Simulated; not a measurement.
Reactions of `C=C(F)[SiH](O)F`.

Computed with an electronic-structure code on PBE0-D4/def2-TZVP structures; ΔE is electronic, products minus reactants. CCSD(T)/CBS is the MP2 limit (def2-TZVPP, def2-QZVPP) plus CCSD(T) − MP2 in def2-TZVPP, frozen cores. This one scheme is used for every species, atoms too. Functionals use def2-TZVPP. B3LYP here is the variant with VWN-RPA as its local correlation; programs differ in this. Open shells (•) are unrestricted, without spin–orbit coupling. Spin–orbit coupling would lower the free atoms: a little for C, F, O, Si. def2 core potentials past Kr. Bonds to I, Se are less sure, by a few kJ/mol each and by 10 to 20 or more in all where they break to atoms, as the def2 sets lack core-valence functions. Scalar relativity is left out up to krypton. One conformer a species, not always the lowest.

| reaction | CCSD(T)/CBS(def2) (kcal/mol) |
| --- | --- |
| `C=C(F)[SiH](O)F` + `CN[SiH2]F` → `O[SiH](F)N[SiH2]F` + `C=C(C)F` | -35.0 |
| `C=C(F)[SiH](O)F` → 2 C• + 2 F• + 4 H• + O• + Si• | 986.6 |
| `C=C(F)[SiH](O)F` + `OCS[SiH3]` → `C=C(F)[SiH](O)O` + `FCS[SiH3]` | ? |
| `C=C(F)[SiH](O)F` → `OC1[SiH2]C1(F)F` | 115.6 |
| `C=C(F)[SiH](O)F` + `OBO` → `O[SiH](O)F` + `C=C(F)BO` | -4.1 |
| `C=C(F)[SiH](O)F` + `N[SiH2][SeH]` → `O[SiH](F)[SeH]` + `C=C(F)[SiH2]N` | -0.1 |
| `C=C(F)[SiH](O)F` + `OC(F)BCl` → `O[C@@H](F)[Si@H](O)F` + `C=C(F)BCl` | ? |
| `C=C(F)[SiH](O)F` → `F[C@@H]1C[Si@@H](F)O1` | 1.0 |
| `C=C(F)[SiH](O)F` + HI → `C=C(F)I` + `O[SiH2]F` | ? |
| `C=C(F)[SiH](O)F` → `C=C(O)F` + `F[SiH]` | 86.1 |

Task: Fill in the missing values. (An estimate is asked.)

Result: the program gave: `C=C(F)[SiH](O)F` + `OCS[SiH3]` → `C=C(F)[SiH](O)O` + `FCS[SiH3]`: +10.3 kcal/mol; `C=C(F)[SiH](O)F` + `OC(F)BCl` → `O[C@@H](F)[Si@H](O)F` + `C=C(F)BCl`: -4.4 kcal/mol; `C=C(F)[SiH](O)F` + HI → `C=C(F)I` + `O[SiH2]F`: +12.3 kcal/mol.

Largest T1 diagnostic: 0.015, for `F[SiH]`.

Wall-clock times of runs on species here (2 to 11 atoms): PBE0-D4/def2-TZVPP single point (23 runs), 0.35 to 5.5 s each on 2 to 4 threads, plus one NVIDIA H100 GPU for one of the runs; PBE0-D4/def2-TZVP vibrational analysis (18 runs), 3.6 s to 3.2 min each on 2 to 4 threads. They ran on various AMD EPYC, Arm Neoverse and Intel Xeon processors (where recorded). Some hosts and some GPUs were shared, and the program was a development build.
